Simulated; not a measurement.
All-electron atom: Am XLVI in [Kr] 4d10 4f4. All-electron calculation, Dirac Kohn-Sham, XLYP, spin-unpolarised, spherical densities, point nucleus; open shells fill j = l - 1/2 first. Program: a radial shooting solver on a logarithmic mesh with Libxc functionals.

Normalised radial functions P(r) = r R(r) (large component), r in bohr:

```
   r/bohr * 4p3/2, o 4d5/2, + 4f5/2 (the largest magnitude, 2.01, reaches the edge; | marks zero, & curves that meet)
 0.001088                             &
 0.001384                             &
 0.001759                             &
 0.002236                             &
 0.002842                             &*
 0.003613                             &*
 0.004593                             &*
 0.005839                             & *
 0.007423                             &  *
 0.009437                             &   *
    0.012                             +o    *
  0.01525                             +o      *
  0.01939                             + o       *
  0.02465                             +  o        *
  0.03133                             +    o      *
  0.03983                             |+      o  *
  0.05063                             | +   *     o
  0.06437                           * |  +           o
  0.08183                  *          |     +          o
    0.104            *                |         +     o
   0.1322              *              |        o      +
   0.1681                         o*  |                     +
   0.2137           o                 |             *           +
   0.2717   o                         |                         &
   0.3454   o                         |                     +    *
   0.4391           o                 |             +   *
   0.5582                     o       |      +*
   0.7096                           o | &
    0.902                             &
```

4p3/2: eigenvalue -2856.9 eV, 2 radial nodes at r = 0.0607, 0.176 bohr, <r> = 0.317 bohr, 90 % of the charge inside 0.454 bohr. 4d5/2: eigenvalue -2535.9 eV, 1 radial node at r = 0.157 bohr, <r> = 0.315 bohr, 90 % of the charge inside 0.460 bohr. 4f5/2: eigenvalue -2215.4 eV, 0 radial nodes, <r> = 0.288 bohr, 90 % of the charge inside 0.431 bohr.

Timing: the calculation behind this took 0.12 s of wall time on one thread of Arm Neoverse V2. The host was shared with other jobs.
